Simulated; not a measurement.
Values are calculated unless marked as measured or tabulated.
Ionisation of the radium ion Ra+, [Rn] 7s1, to Ra2+, [Rn], under several functionals. Dirac Kohn-Sham, spin-unpolarised, spherical densities, point nucleus; a radial shooting solver on a logarithmic mesh with Libxc functionals.

\begin{tabular}{lrrrrrr}
functional & E(Ra+) (hartree) & Exc (hartree) & IE (eV) & -e(HOMO) (eV) & <r> HOMO (bohr) & IE error (eV) \\ \hline
BP86 & -25052.7012 & -444.2201 & 10.195 & 7.887 & 4.276 & +0.048 \\
OLYP & -25058.3738 & -450.1117 & 9.999 & 7.338 & 4.388 & -0.148 \\
BLYP & -25051.2950 & -442.7950 & 10.196 & 7.693 & 4.299 & +0.049 \\
AM05 & -25037.7590 & -429.1524 & 10.026 & 7.658 & 4.296 & -0.121 \\
Wu-Cohen GGA & -25048.5595 & -440.0465 & 10.005 & 7.645 & 4.276 & -0.142 \\
exchange-only B88 & -25046.5381 & -438.0049 & 9.584 & 7.149 & 4.389 & -0.563 \\
\end{tabular}

NIST Atomic Spectra Database: 10.147 eV (measured). Closest: BP86. The Delta-SCF values span 0.61 eV, the total energies 20.61 hartree. The highest occupied level is 7s1/2. Spin polarisation and multiplet splitting are left out, so open shells lie too high by an amount that depends on their filling.

Beside tabulated values, note that spin-unpolarised runs miss the spin-polarisation part of the exchange energy of open shells.

Time and hardware: 12 timed runs behind this took 0.2 to 0.22 s of wall time each (median 0.21 s), on one thread (processor not recorded).
